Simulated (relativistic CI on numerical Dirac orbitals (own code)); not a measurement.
## Electric-dipole lines of Mt⁶⁶⁺

Computed by Dirac-Coulomb-Breit CI, separate exchange-only KLI orbitals for each configuration, model QED (radiative potential, 1s self-energy scaled to tabulated hydrogen-like ionisation energies), unscaled Slater integrals (own radial code, finite nucleus).

CI space (outside the closed core [Ar] 3d10): 4s2.4p6.4d7, 4s2.4p6.4d6.4f, 4s2.4p5.4d8, 4s2.4p5.4d7.4f, 4s.4p6.4d8, 4s.4p6.4d7.4f, 4s2.4p6.4d6.5s, 4s2.4p6.4d5.4f.5s, 4s2.4p6.4d6.5p, 4s2.4p5.4d7.5s, 4s2.4p6.4d6.5f, 4s2.4p6.4d5.5s.5p, 4p6.4d8.4f, 4s2.4p6.4d6.6s, 4s.4p6.4d7.5s, 4p6.4d9, 4p5.4d10, 4p5.4d9.4f, 4s2.4p6.4d5.5s2, 4s2.4p6.4d4.4f.5s2, 4s2.4p5.4d5.4f.5s2, 4s.4p6.4d5.4f.5s2, 4p6.4d8.5s, 4p5.4d9.5s, 4p5.4d8.4f.5s, 4p6.4d7.5s2, 4p6.4d6.4f.5s2, 4p5.4d8.5s2, 4p5.4d7.4f.5s2. Double excitations out of closed p, d and f shells are left out; levels of such configurations are missing from the list, as are those of other unlisted configurations, and high levels can miss mixing partners.

| λ vac (nm) | Lower | Upper | A (s⁻¹) | gf | Branching (%) |
| --- | --- | --- | --- | --- | --- |
| 2.1893 | 4s2.4p6.4d7 4F_9/2 [1] | 4s2.4p6.4d6.4f 2F°_7/2 [156] | 4.58e+12 | 2.63e+00 | 36.7 |
| 2.2188 | 4s2.4p6.4d7 4F_9/2 [1] | 4s2.4p6.4d6.4f 2F°_7/2 [142] | 6.27e+12 | 3.70e+00 | 81.5 |
| 2.2218 | 4s2.4p6.4d7 2D_5/2 [3] | 4s2.4p6.4d6.4f 2P°_3/2 [169] | 1.04e+13 | 3.09e+00 | 76.7 |
| 2.2406 | 4s2.4p6.4d7 2D_5/2 [3] | 4s2.4p6.4d6.4f 2D°_5/2 [162] | 6.54e+12 | 2.96e+00 | 90.0 |
| 2.2409 | 4s2.4p6.4d7 4F_9/2 [1] | 4s2.4p6.4d6.4f 2G°_9/2 [135] | 1.06e+13 | 7.98e+00 | 99.6 |
| 2.2428 | 4s2.4p6.4d7 2P_3/2 [2] | 4s2.4p6.4d6.4f 2P°_3/2 [151] | 8.41e+12 | 2.54e+00 | 87.2 |
| 2.2498 | 4s2.4p6.4d7 4F_9/2 [5] | 4s2.4p6.4d6.4f 2F°_7/2 [291] | 4.28e+12 | 2.60e+00 | 52.4 |
| 2.2519 | 4s2.4p6.4d7 2D_5/2 [3] | 4s2.4p6.4d6.4f 2F°_7/2 [156] | 7.84e+12 | 4.77e+00 | 62.9 |
| 2.2592 | 4s2.4p6.4d7 2P_3/2 [2] | 4s2.4p6.4d6.4f 2D°_5/2 [141] | 6.12e+12 | 2.81e+00 | 92.9 |
| 2.2631 | 4s2.4p6.4d7 2D_3/2 [12] | 4s2.4p6.4d6.4f 2F°_5/2 [331] | 9.90e+12 | 4.56e+00 | 88.0 |
| 2.2676 | 4s2.4p6.4d7 4F_9/2 [1] | 4s2.4p6.4d6.4f 4G°_11/2 [125] | 9.07e+12 | 8.39e+00 | 99.9 |
| 2.2706 | 4s2.4p6.4d7 2F_7/2 [10] | 4s2.4p6.4d6.4f 2G°_9/2 [306] | 7.18e+12 | 5.55e+00 | 67.1 |
| 2.2717 | 4s2.4p6.4d7 4F_7/2 [4] | 4s2.4p6.4d6.4f 4G°_9/2 [265] | 5.01e+12 | 3.88e+00 | 78.1 |
| 2.2762 | 4s2.4p6.4d7 2H_11/2 [9] | 4s2.4p6.4d6.4f 2I°_13/2 [288] | 5.30e+12 | 5.76e+00 | 100.0 |
| 2.2777 | 4s2.4p6.4d7 2H_11/2 [9] | 4s2.4p6.4d6.4f 2H°_11/2 [287] | 4.59e+12 | 4.28e+00 | 86.6 |
| 2.2818 | 4s2.4p6.4d7 2H_11/2 [9] | 4s2.4p6.4d6.4f 2I°_13/2 [283] | 4.23e+12 | 4.63e+00 | 100.0 |
| 2.2936 | 4s2.4p6.4d7 4F_9/2 [5] | 4s2.4p6.4d6.4f 2H°_11/2 [263] | 6.94e+12 | 6.57e+00 | 87.1 |
| 2.2984 | 4s2.4p6.4d7 2G_7/2 [17] | 4s2.4p6.4d6.4f 2H°_9/2 [386] | 6.71e+12 | 5.31e+00 | 80.5 |
| 2.3018 | 4s2.4p6.4d7 2H_9/2 [15] | 4s2.4p6.4d6.4f 2I°_11/2 [378] | 5.45e+12 | 5.19e+00 | 100.0 |
| 2.8912 | 4s2.4p6.4d7 4F_9/2 [1] | 4s2.4p6.4d6.4f 4G°_11/2 [41] | 1.09e+12 | 1.63e+00 | 99.9 |

Terms are leading LS components. Brackets give the number of a level in order of energy, since labels repeat. The list gives strong lines, with weight on those to low levels, without lines whose two gauges differ by over a factor of 2.5, among the lowest 400 of 10512 levels, so that lines to higher ones, which can be the strongest, are missing. Levels whose partners in the same complex of configurations lie outside the list can be far off, and so can their lines. Rates are taken at the computed energies, electric ones in the length gauge.

At this charge energies of transitions that change n are usually good to better than 1 %, and those within a shell (Δn = 0) to a few per cent.

LS names give the leading component of a level, which can be under half, so a name can repeat, a term be missing and a line seem to break the LS rules.

Time and hardware: the calculation behind this took 13 s (wall time) on one thread of Arm Neoverse V1. The host was shared, so the time is rough.
